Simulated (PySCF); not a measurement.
PySCF job for 1-chloro-2,2-difluoropropane (C3H5ClF2), SMILES ClCC(C)(F)F, PBE0/def2-TZVP. The structure is a stationary point at ωB97X-D3(BJ)/def2-SVP. Other conformers were not sampled.

```python
import numpy as np
from pyscf import gto, scf, dft, lo
from pyscf.data import radii
from pyscf.prop.polarizability import rks as pol

mol = gto.M(
    atom='''
    C    -1.73644581   -0.18729416    0.03508482
    C    -0.46532203    0.61788761   -0.08180477
    F    -0.12453236    1.10935676    1.14173002
    F    -0.68354089    1.70073027   -0.89224302
    C     0.74153667   -0.10043047   -0.67492233
    Cl    1.18035795   -1.54918339    0.25083581
    H    -1.57461341   -1.04424771    0.70151208
    H    -2.52288840    0.45871807    0.44976930
    H    -2.04710099   -0.54786911   -0.95567399
    H     1.59209992    0.59395511   -0.66669779
    H     0.52046402   -0.39619989   -1.70864796
    ''',
    basis='def2-TZVP',
    charge=0,
    spin=0,
    max_memory=1600,
    verbose=4,
)
mf = dft.RKS(mol, xc='pbe0').density_fit(auxbasis='def2-universal-jkfit')
mf.grids.level = 3
mf.conv_tol = 1e-10
mf.max_cycle = 100
mf.kernel()
mf.analyze()

# [left out here: the lines that compute and print the populations, bond orders and multipoles]
```

Program output:

```
PySCF version 2.14.0

[INPUT] verbose = 4
[INPUT] num. atoms = 11
[INPUT] num. electrons = 58
[INPUT] charge = 0
[INPUT] spin (= nelec alpha-beta = 2S) = 0
[INPUT] symmetry False subgroup None
[INPUT] Mole.unit = angstrom
[INPUT] Symbol           X                Y                Z      unit          X                Y                Z       unit  Magmom
[INPUT]  1 C     -1.736445810000  -0.187294160000   0.035084820000 AA   -3.281407011049  -0.353934667130   0.066300700930 Bohr   0.0
[INPUT]  2 C     -0.465322030000   0.617887610000  -0.081804770000 AA   -0.879331196427   1.167638358662  -0.154588610983 Bohr   0.0
[INPUT]  3 F     -0.124532360000   1.109356760000   1.141730020000 AA   -0.235332054046   2.096380450835   2.157557045994 Bohr   0.0
[INPUT]  4 F     -0.683540890000   1.700730270000  -0.892243020000 AA   -1.291705077041   3.213914422058  -1.686094944355 Bohr   0.0
[INPUT]  5 C      0.741536670000  -0.100430470000  -0.674922330000 AA    1.401301217622  -0.189786082861  -1.275418359053 Bohr   0.0
[INPUT]  6 Cl     1.180357950000  -1.549183390000   0.250835810000 AA    2.230553254453  -2.927532323825   0.474010983133 Bohr   0.0
[INPUT]  7 H     -1.574613410000  -1.044247710000   0.701512080000 AA   -2.975588096967  -1.973342178104   1.325665704274 Bohr   0.0
[INPUT]  8 H     -2.522888400000   0.458718070000   0.449769300000 AA   -4.767568118842   0.866851520689   0.849940796237 Bohr   0.0
[INPUT]  9 H     -2.047100990000  -0.547869110000  -0.955673990000 AA   -3.868460220426  -1.035322570009  -1.805962105470 Bohr   0.0
[INPUT] 10 H      1.592099920000   0.593955110000  -0.666697790000 AA    3.008632811742   1.122412488186  -1.259876230953 Bohr   0.0
[INPUT] 11 H      0.520464020000  -0.396199890000  -1.708647960000 AA    0.983534455490  -0.748709282683  -3.228876687697 Bohr   0.0

nuclear repulsion = 318.242475980496
number of shells = 88
number of NR pGTOs = 333
number of NR cGTOs = 222
basis = def2-TZVP
ecp = {}


[settings echo left out]
init E= -777.428111430182
  HOMO = -0.336282041543706  LUMO = -0.033331407934547  gap/eV = 8.24371
cycle= 1 E= -776.801208801467  delta_E= 0.627  |g|= 0.728  |ddm|= 2.43
  HOMO = -0.306444272290597  LUMO = 0.0159714977073541  gap/eV = 8.77338
cycle= 2 E= -776.708363077263  delta_E= 0.0928  |g|= 1.09  |ddm|= 0.959
  HOMO = -0.315625715662599  LUMO = 0.0260640778270953  gap/eV = 9.29785
cycle= 3 E= -776.890280583345  delta_E= -0.182  |g|= 0.0763  |ddm|= 0.564
  HOMO = -0.325402220509421  LUMO = 0.0175341378237663  gap/eV = 9.33177
cycle= 4 E= -776.891293941309  delta_E= -0.00101  |g|= 0.0345  |ddm|= 0.0783
  HOMO = -0.324150196764004  LUMO = 0.0197707538675447  gap/eV = 9.35857
cycle= 5 E= -776.891554600914  delta_E= -0.000261  |g|= 0.00474  |ddm|= 0.0257
  HOMO = -0.323514324231723  LUMO = 0.0201110300591051  gap/eV = 9.35052
cycle= 6 E= -776.891559267781  delta_E= -4.67e-06  |g|= 0.00179  |ddm|= 0.00611
  HOMO = -0.32368175525955  LUMO = 0.0200844095786528  gap/eV = 9.35435
cycle= 7 E= -776.891559855111  delta_E= -5.87e-07  |g|= 0.000511  |ddm|= 0.00211
  HOMO = -0.323688469281549  LUMO = 0.0200406799382107  gap/eV = 9.35335
cycle= 8 E= -776.891559914349  delta_E= -5.92e-08  |g|= 0.000131  |ddm|= 0.000445
  HOMO = -0.323677973764044  LUMO = 0.0200535183141626  gap/eV = 9.35341
cycle= 9 E= -776.891559917371  delta_E= -3.02e-09  |g|= 3.7e-05  |ddm|= 9.93e-05
  HOMO = -0.323679102565508  LUMO = 0.0200534857926948  gap/eV = 9.35344
cycle= 10 E= -776.891559917577  delta_E= -2.06e-10  |g|= 1.15e-05  |ddm|= 2.95e-05
  HOMO = -0.323680201144141  LUMO = 0.0200526129343033  gap/eV = 9.35345
cycle= 11 E= -776.891559917593  delta_E= -1.59e-11  |g|= 5.83e-06  |ddm|= 1.29e-05
  HOMO = -0.323679625337935  LUMO = 0.0200531515630974  gap/eV = 9.35345
Extra cycle  E= -776.891559917589  delta_E= 4.09e-12  |g|= 8.15e-06  |ddm|= 1.02e-05
converged SCF energy = -776.891559917589
**** SCF Summaries ****
Total Energy =                        -776.891559917588779
Nuclear Repulsion Energy =             318.242475980496351
One-electron Energy =                -1704.399799002240570
Two-electron Energy =                  609.265763104155553
Two-electron Coulomb Energy =          676.147110657709163
DFT Exchange-Correlation Energy =      -66.881347553553596
HOMO-LUMO gap [eV] =                     9.353445279980532
**** MO energy ****
MO #1   energy= -101.710003328289  occ= 2
MO #2   energy= -24.7848275704361  occ= 2
MO #3   energy= -24.7817124028459  occ= 2
MO #4   energy= -10.400586392218   occ= 2
MO #5   energy= -10.3012636229035  occ= 2
MO #6   energy= -10.2379588863086  occ= 2
MO #7   energy= -9.53580419990464  occ= 2
MO #8   energy= -7.27031161799525  occ= 2
MO #9   energy= -7.26144633735445  occ= 2
MO #10  energy= -7.26120894295152  occ= 2
MO #11  energy= -1.29414040175112  occ= 2
MO #12  energy= -1.23418404682064  occ= 2
MO #13  energy= -0.903575160350869 occ= 2
MO #14  energy= -0.808252722931904 occ= 2
MO #15  energy= -0.737398492384933 occ= 2
[...]
pop of  1 C 4dx2-y2       0.00051
pop of  1 C 4f-3          0.00055
pop of  1 C 4f-2          0.00052
pop of  1 C 4f-1          0.00061
pop of  1 C 4f+0          0.00048
pop of  1 C 4f+1          0.00024
pop of  1 C 4f+2          0.00013
pop of  1 C 4f+3          0.00017
pop of  2 F 1s            1.99997
pop of  2 F 2s            1.84490
pop of  2 F 3s            0.00450
pop of  2 F 4s            0.00058
pop of  2 F 5s            0.00003
pop of  2 F 2px           1.93357
pop of  2 F 2py           1.88103
pop of  2 F 2pz           1.61662
pop of  2 F 3px           0.00375
pop of  2 F 3py           0.00263
pop of  2 F 3pz           0.00170
pop of  2 F 4px           0.00028
pop of  2 F 4py           0.00025
pop of  2 F 4pz           0.00034
pop of  2 F 3dxy          0.00036
pop of  2 F 3dyz          0.00211
pop of  2 F 3dz^2         0.00286
pop of  2 F 3dxz          0.00153
pop of  2 F 3dx2-y2       0.00033
pop of  2 F 4dxy          0.00004
pop of  2 F 4dyz          0.00024
pop of  2 F 4dz^2         0.00032
pop of  2 F 4dxz          0.00016
pop of  2 F 4dx2-y2       0.00004
pop of  2 F 4f-3          0.00000
pop of  2 F 4f-2          0.00004
pop of  2 F 4f-1          0.00011
pop of  2 F 4f+0          0.00009
pop of  2 F 4f+1          0.00007
pop of  2 F 4f+2          0.00003
pop of  2 F 4f+3          0.00000
pop of  3 F 1s            1.99997
pop of  3 F 2s            1.84858
pop of  3 F 3s            0.00440
pop of  3 F 4s            0.00058
pop of  3 F 5s            0.00003
pop of  3 F 2px           1.94848
pop of  3 F 2py           1.68279
pop of  3 F 2pz           1.80445
pop of  3 F 3px           0.00377
pop of  3 F 3py           0.00169
pop of  3 F 3pz           0.00255
pop of  3 F 4px           0.00028
pop of  3 F 4py           0.00026
pop of  3 F 4pz           0.00032
pop of  3 F 3dxy          0.00103
pop of  3 F 3dyz          0.00294
pop of  3 F 3dz^2         0.00090
pop of  3 F 3dxz          0.00051
pop of  3 F 3dx2-y2       0.00154
pop of  3 F 4dxy          0.00011
pop of  3 F 4dyz          0.00033
pop of  3 F 4dz^2         0.00011
pop of  3 F 4dxz          0.00006
pop of  3 F 4dx2-y2       0.00017
pop of  3 F 4f-3          0.00004
pop of  3 F 4f-2          0.00005
pop of  3 F 4f-1          0.00007
pop of  3 F 4f+0          0.00004
pop of  3 F 4f+1          0.00001
pop of  3 F 4f+2          0.00010
pop of  3 F 4f+3          0.00003
pop of  4 C 1s            1.99991
pop of  4 C 2s            1.06164
pop of  4 C 3s            0.00327
pop of  4 C 4s            0.00161
pop of  4 C 5s            0.00005
pop of  4 C 2px           1.08620
pop of  4 C 2py           0.95526
pop of  4 C 2pz           1.06547
pop of  4 C 3px           0.00338
pop of  4 C 3py           0.00471
pop of  4 C 3pz           0.00416
pop of  4 C 4px           0.00061
pop of  4 C 4py           0.00103
pop of  4 C 4pz           0.00092
pop of  4 C 3dxy          0.00225
pop of  4 C 3dyz          0.00314
pop of  4 C 3dz^2         0.00215
pop of  4 C 3dxz          0.00180
pop of  4 C 3dx2-y2       0.00200
pop of  4 C 4dxy          0.00033
pop of  4 C 4dyz          0.00021
pop of  4 C 4dz^2         0.00035
pop of  4 C 4dxz          0.00016
pop of  4 C 4dx2-y2       0.00027
pop of  4 C 4f-3          0.00069
pop of  4 C 4f-2          0.00038
pop of  4 C 4f-1          0.00050
pop of  4 C 4f+0          0.00068
pop of  4 C 4f+1          0.00023
pop of  4 C 4f+2          0.00011
pop of  4 C 4f+3          0.00029
pop of  5 Cl 1s           1.99999
pop of  5 Cl 2s           1.99975
pop of  5 Cl 3s           1.87460
pop of  5 Cl 4s           0.00240
pop of  5 Cl 5s           0.00017
pop of  5 Cl 2px          1.99994
pop of  5 Cl 2py          1.99992
pop of  5 Cl 2pz          1.99994
pop of  5 Cl 3px          1.92923
pop of  5 Cl 3py          1.49180
pop of  5 Cl 3pz          1.77754
pop of  5 Cl 4px          0.00205
pop of  5 Cl 4py          0.00356
pop of  5 Cl 4pz          0.00289
pop of  5 Cl 5px          0.00016
pop of  5 Cl 5py          0.00020
pop of  5 Cl 5pz          0.00014
pop of  5 Cl 6px          0.00011
pop of  5 Cl 6py          0.00009
pop of  5 Cl 6pz          0.00011
pop of  5 Cl 3dxy         0.00291
pop of  5 Cl 3dyz         0.00538
pop of  5 Cl 3dz^2        0.00168
pop of  5 Cl 3dxz         0.00118
pop of  5 Cl 3dx2-y2      0.00329
pop of  5 Cl 4dxy         0.00015
pop of  5 Cl 4dyz         0.00012
pop of  5 Cl 4dz^2        0.00014
pop of  5 Cl 4dxz         0.00008
pop of  5 Cl 4dx2-y2      0.00014
pop of  5 Cl 4f-3         0.00012
pop of  5 Cl 4f-2         0.00017
pop of  5 Cl 4f-1         0.00018
pop of  5 Cl 4f+0         0.00012
pop of  5 Cl 4f+1         0.00002
pop of  5 Cl 4f+2         0.00025
pop of  5 Cl 4f+3         0.00015
pop of  6 H 1s            0.84912
pop of  6 H 2s            0.00452
pop of  6 H 3s            0.00251
pop of  6 H 2px           0.00007
pop of  6 H 2py           0.00053
pop of  6 H 2pz           0.00032
pop of  7 H 1s            0.85270
pop of  7 H 2s            0.00522
pop of  7 H 3s            0.00250
pop of  7 H 2px           0.00044
pop of  7 H 2py           0.00022
pop of  7 H 2pz           0.00013
pop of  8 H 1s            0.86121
pop of  8 H 2s            0.00423
pop of  8 H 3s            0.00232
pop of  8 H 2px           0.00015
pop of  8 H 2py           0.00012
pop of  8 H 2pz           0.00060
pop of  9 H 1s            0.83904
pop of  9 H 2s            0.00613
pop of  9 H 3s            0.00304
pop of  9 H 2px           0.00065
pop of  9 H 2py           0.00035
pop of  9 H 2pz           0.00006
pop of  10 H 1s           0.84507
pop of  10 H 2s           0.00515
pop of  10 H 3s           0.00287
pop of  10 H 2px          0.00007
pop of  10 H 2py          0.00025
pop of  10 H 2pz          0.00082
 [note: PySCF takes these on meta-Lowdin orbitals]
 ** Mulliken atomic charges  **
charge of    0C =     -0.37567
charge of    1C =      0.57520
charge of    2F =     -0.29850
charge of    3F =     -0.30622
charge of    4C =     -0.20375
charge of    5Cl =     -0.10067
charge of    6H =      0.14293
charge of    7H =      0.13880
charge of    8H =      0.13136
charge of    9H =      0.15073
charge of   10H =      0.14578
Dipole moment(X, Y, Z, Debye): -0.74216, -0.73638, -1.30258
Mulliken charges [-0.376   0.3084 -0.1844 -0.1908 -0.1494 -0.1328  0.1493  0.145   0.1281
  0.1561  0.1465] spin [0. 0. 0. 0. 0. 0. 0. 0. 0. 0. 0.]
lowdin charges [-0.2715 -0.5877  0.17    0.1599 -0.4672  0.3037  0.1373  0.1394  0.1375
  0.1402  0.1383] spin [0. 0. 0. 0. 0. 0. 0. 0. 0. 0. 0.]
meta_lowdin charges [-0.3757  0.5752 -0.2985 -0.3062 -0.2037 -0.1007  0.1429  0.1388  0.1314
  0.1507  0.1458] spin [0. 0. 0. 0. 0. 0. 0. 0. 0. 0. 0.]
IAO charges [-0.4625  0.5895 -0.3079 -0.3153 -0.2825 -0.0826  0.1719  0.1699  0.1603
  0.1831  0.1761] spin [0. 0. 0. 0. 0. 0. 0. 0. 0. 0. 0.]
bond order C1-C2: Mayer 1.016, Wiberg (Lowdin) 1.247
bond order C1-F3: Mayer -0.013, Wiberg (Lowdin) 0.111
bond order C2-F3: Mayer 1.091, Wiberg (Lowdin) 1.674
bond order C1-F4: Mayer -0.012, Wiberg (Lowdin) 0.109
bond order C2-F4: Mayer 1.070, Wiberg (Lowdin) 1.644
bond order C1-C5: Mayer -0.013, Wiberg (Lowdin) 0.134
bond order C2-C5: Mayer 0.987, Wiberg (Lowdin) 1.187
bond order F3-C5: Mayer -0.004, Wiberg (Lowdin) 0.111
bond order F4-C5: Mayer 0.003, Wiberg (Lowdin) 0.124
bond order C2-Cl6: Mayer 0.032, Wiberg (Lowdin) 0.135
bond order C5-Cl6: Mayer 1.056, Wiberg (Lowdin) 1.634
bond order C1-H7: Mayer 0.951, Wiberg (Lowdin) 0.886
bond order C1-H8: Mayer 0.960, Wiberg (Lowdin) 0.886
bond order C1-H9: Mayer 0.954, Wiberg (Lowdin) 0.888
bond order C5-H10: Mayer 0.954, Wiberg (Lowdin) 0.873
bond order C5-H11: Mayer 0.946, Wiberg (Lowdin) 0.874
dipole / D [-0.7422 -0.7364 -1.3026] traceless quadrupole (Buckingham) / D A [[ 4.3522  3.7976 -2.127 ]
 [ 3.7976 -5.1895  0.3602]
 [-2.127   0.3602  0.8373]]
ESP charges [-0.6779  0.6662 -0.2181 -0.2474 -0.5887 -0.0552  0.2008  0.2075  0.2041
  0.2571  0.2515]
Isotropic polarizability 49.1552064718
Polarizability anisotropy 5.5130853978
 [note: both in bohr^3. PySCF takes this anisotropy from the diagonal elements only, so it depends on the axes; the off-diagonal elements (xy -4.32, xz 0.74, yz -4.09) make the true, rotation-invariant anisotropy much larger]
```

The run converged.

Cost: around 80 core-seconds (rough).
